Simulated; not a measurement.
The cluster VC₆⁺, relaxed as a singlet with RKS PBE-D4/def2-SVP, starting from the GFN1-xTB geometry. Force threshold 0.02 eV/Å.

The restricted singlet is unstable towards broken spin symmetry at other levels; at PBE-D4/def2-SVP this wasn't settled. The structure comes from a short search, and lower isomers may exist.

Start:

Cartesian coordinates in Å:
```
V -1.8321 0.7334 1.7085
C 0.0823 -1.4464 0.0105
C 1.2018 0.1925 -1.1653
C 0.5601 1.1897 -0.6092
C -0.6154 -0.4728 0.6200
C 0.9749 -1.0661 -0.8694
C -0.3715 0.8697 0.3049
```

Task: Estimate the energy that the relaxation releases and the steps that it takes.

Result: 191.7 kJ/mol, in 11 steps; 11 s on 4 threads of Arm Neoverse V2 on a shared host. No frequencies were taken in this run, so the end may be a saddle point.

Task: Does the start keep its bonding and symmetry?

Result: Bonds lost: C5–C7 (atoms count from 1). Point group C2v at the start, C2v at the end, both within 0.05 Å.

Task: Predict the relaxed structure.

Result: 
```xyz
7

V    -1.516    0.607    1.415
C     0.067   -1.526    0.030
C     1.151    0.220   -1.116
C     0.574    1.270   -0.628
C    -0.811   -0.934    0.834
C     0.921   -1.050   -0.818
C    -0.385    1.413    0.282
```
Bond lengths: 5 × C–C 1.29 to 1.33 Å; 2 × C–V 1.79 Å.
